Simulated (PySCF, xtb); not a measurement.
In(Cl)(OH)2(NH3) (ClH5InNO2), SMILES N.[OH][In]([Cl])[OH] (of its parts, which are bonded in the computed structure), neutral, multiplicity 1.

GFN2-xTB (xtb 6.7.1) at its own geometry gives an orbital gap of 4.02 eV and a dipole moment of 4.73 D.

The structure is a stationary point at B3LYP-D3(BJ)/def2-SVP. The structure was generated by enumeration; whether it is a known compound was not checked. The def2 effective core potentials stand for the cores of In; spin–orbit coupling is left out. The values are those of a single conformer.

Task: What does PBE/def2-TZVP (PySCF) give? (The exact figures need the calculation; the answer reports its results.)

Result: gap 4.17 eV (levels -6.36 and -2.20 eV), dipole 3.62 D.
